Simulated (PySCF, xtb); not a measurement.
BH₂F, SMILES BF.

GFN2-xTB run with xtb at its own geometry gives an orbital gap of 4.85 eV and a dipole moment of 0.82 D.

Geometry: PBE0-D3(BJ)/def2-TZVPD.

### Question
What does PySCF with PBE0/def2-TZVPD give? (Estimate from the structure and the level; the computed values follow.)

### Answer
gap 8.13 eV (levels -9.35 and -1.22 eV), dipole 0.75 D.
